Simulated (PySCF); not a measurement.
Computed magnetic data of one metal complex (SC-NEVPT2 in the d shell, PySCF, with spin-orbit coupling):

| T / K | χT / cm³ K mol⁻¹ | μeff / μB |
| --- | --- | --- |
| 2 | 0.341 | 1.65 |
| 5 | 0.410 | 1.81 |
| 10 | 0.492 | 1.98 |
| 20 | 0.600 | 2.19 |
| 30 | 0.690 | 2.35 |
| 50 | 0.861 | 2.62 |
| 75 | 1.060 | 2.91 |
| 100 | 1.232 | 3.14 |
| 150 | 1.489 | 3.45 |
| 200 | 1.662 | 3.65 |
| 250 | 1.784 | 3.78 |
| 300 | 1.877 | 3.87 |

Powder magnetisation at 2 K: 0.15 μB at 0.5 T, 0.30 μB at 1 T, 0.56 μB at 2 T, 0.76 μB at 3 T, 1.02 μB at 5 T, 1.17 μB at 7 T.

Question: Which of these complexes, all computed at model or optimised geometries, gave the data?
A. [Co(NCH)6]2+ (d7, octahedral)
B. [Co(NCH)5]2+ (d7, square pyramidal)
C. [VBr4]2- (d3, tetrahedral)
D. [VF5]3- (d3, trigonal bipyramidal)

Answer: C. [VBr4]2- (d3, tetrahedral) has NEVPT2: 2S+1 = 4, 3.87 μB at 300 K, 1.98 μB at 10 K, 1.17 μB at 7 T. The others: [Co(NCH)5]2+ (d7, square pyramidal) has NEVPT2: 2S+1 = 4, 5.35 μB at 300 K, 4.00 μB at 10 K, 2.37 μB at 7 T; [Co(NCH)6]2+ (d7, octahedral) has NEVPT2: 2S+1 = 4, 5.31 μB at 300 K, 3.93 μB at 10 K, 2.33 μB at 7 T; [VF5]3- (d3, trigonal bipyramidal) has NEVPT2: 2S+1 = 4, 3.84 μB at 300 K, 3.75 μB at 10 K, 2.81 μB at 7 T.

On [VBr4]2-: The ground state is orbitally degenerate in this regular structure, which would distort (Jahn–Teller), so its moment is that of the undistorted model.

Timing: 4 timed runs behind this (inputs of 5 to 19 atoms) took 7.2 to 66 s of wall time each, on one thread of various Arm Neoverse processors. The hosts were shared with other jobs, which can slow a run.
